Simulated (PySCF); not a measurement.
Predicted microwave data (PBE0-D3(BJ)/def2-SVP geometry optimisation, gas phase (PySCF 2.14.0)) for one isomer of C5H5BS:

* Rotational constants: A = 2643, B = 1751, C = 1060 MHz
* Dipole components: |μa| = 1.26 D, |μb| = 0.96 D, |μc| = 0.01 D
* Inertial defect: -3.23 u·Å²
* κ: -0.13

Task: Which structure is it? (One computed conformer of each.)
A. `[CH:1]#[C:2][C:3]#[C:4][BH:5][S:6][CH3:7]` with C4–B5–S6–C7 180°
B. `[CH:1]#[C:2][B:3]([C:4]#[CH:5])[S:6][CH3:7]` with C2–B3–S6–C7 0°
C. `[S:1]=[CH:2][C:3]1=[CH:4][CH:5]=[CH:6][BH:7]1` with S1–C2–C3–C4 180°

Result: B. It is C#CB(C#C)SC, an asymmetric top. The candidates at the same level (rigid rotor, commonest isotopes):

```csv
SMILES,A (MHz),B (MHz),C (MHz),μa (D),μb (D),μc (D),Δ (u·Å²),point group,rotor
S=CC1=CC=CB1,7270,1221,1045,3.61,1.59,0.00,0.00,Cs,near-prolate asymmetric top
C#CB(C#C)SC,2643,1751,1060,1.26,0.96,0.01,-3.23,near Cs,asymmetric top
C#CC#CBSC,17153,658.1,636.4,0.99,0.31,0.00,-3.25,Cs,near-prolate asymmetric top
```

`S=CC1=CC=CB1` has A 175 % too high; `C#CC#CBSC` has A 549 % too high. No structure here is proved a minimum.

Cost: 3 timed runs behind this (PBE0-D3(BJ)/def2-SVP geometry optimisation; inputs of 12 atoms) took 30 to 56 s of wall time each, on one thread of Arm Neoverse V1 or Arm Neoverse V2. The hosts were shared with other jobs, which can slow a run.
